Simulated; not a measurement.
Input:

Input:
```yaml
crystal:
  periodic: [false, false, false]
  atoms:
    - {symbol: Cu, position_ang: [-0.00000000, -0.00000000, -1.21726486]}
    - {symbol: Br, position_ang: [0.00000000, 0.00000000, 1.00859089]}
basis:
  gaussian:
    orbitals: def2-TZVP
hamiltonian:
  xc: {name: HF}
relax: {f_tol: 0.003, max_steps: 100}
```

What final total energy does it print?

-4211.40899 Eh (HF/def2-TZVP). The basis has 93 functions.
